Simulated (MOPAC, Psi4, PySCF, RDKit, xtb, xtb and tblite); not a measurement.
Two geometries of SMILES C#C[SiH2][SiH2]Cl (C2H5ClSi2), relaxed at GFN2-xTB with one dihedral held; other torsions can differ between them too.

Structure A

```
10

C      2.7092    -0.7285    -0.2989
C      1.7302    -0.0575    -0.1031
Si     0.1898     0.9208     0.2031
Si    -1.6903    -0.4217     0.0208
Cl    -1.4310    -2.1855     0.9902
H      3.5719    -1.3071    -0.4690
H      0.3584     1.5320     1.5301
H      0.1768     2.0000    -0.7949
H     -2.8856     0.1872     0.6107
H     -2.0352    -0.7721    -1.3587
```

Structure B

```
10

C      2.7293    -0.7080    -0.3227
C      1.7479    -0.0458    -0.1099
Si     0.1954     0.9079     0.2094
Si    -1.6771    -0.4494     0.0429
Cl    -1.1843    -2.4169     0.0758
H      3.5957    -1.2768    -0.5065
H      0.3535     1.5064     1.5436
H      0.1730     2.0012    -0.7734
H     -2.6234    -0.2540     1.1442
H     -2.4308    -0.2472    -1.1969
```

Task: Which is lower in energy at the level Psi4 1.11 with DF-MP2 (frozen core)/cc-pVTZ // GFN2-xTB, and by how much?

Result: A is lower, by 3.55 kJ/mol (dihedral C2–Si3–Si4–Cl5: 45° in A, 15° in B).

E(B) − E(A) in kJ/mol at the other levels, on the same two geometries: GFN2-xTB (xtb and tblite) 0.46; MMFF94 // GFN2-xTB (RDKit) 4.38; PBE0/def2-TZVP // GFN2-xTB (Psi4) 3.47; PBE0-D3(BJ)/def2-TZVP // GFN2-xTB (Psi4) 3.26; PBE/def2-TZVP // GFN2-xTB (Psi4) 3.47; PBE-D3(BJ)/def2-TZVP // GFN2-xTB (Psi4) 3.26; wB97X-D/def2-TZVP // GFN2-xTB (Psi4) 3.24; HF/cc-pVTZ // GFN2-xTB (Psi4) 4.05; UFF // GFN2-xTB (RDKit) 3.84; PM7, restricted, heats of formation // GFN2-xTB (MOPAC) 1.87; PM6, restricted, heats of formation // GFN2-xTB (MOPAC) 1.67; GFN1-xTB // GFN2-xTB (xtb) 1.03; restricted B3LYP/6-31G*, spherical d, density fitting // GFN2-xTB (PySCF) 3.53; restricted B3LYP/6-311+G**, spherical d, density fitting // GFN2-xTB (PySCF) 3.92; restricted M06-2X/6-31G*, spherical d, density fitting // GFN2-xTB (PySCF) 2.88; restricted Hartree-Fock/3-21G // GFN2-xTB (PySCF) 3.65.

MMFF94 has few fitted parameters for silicon.
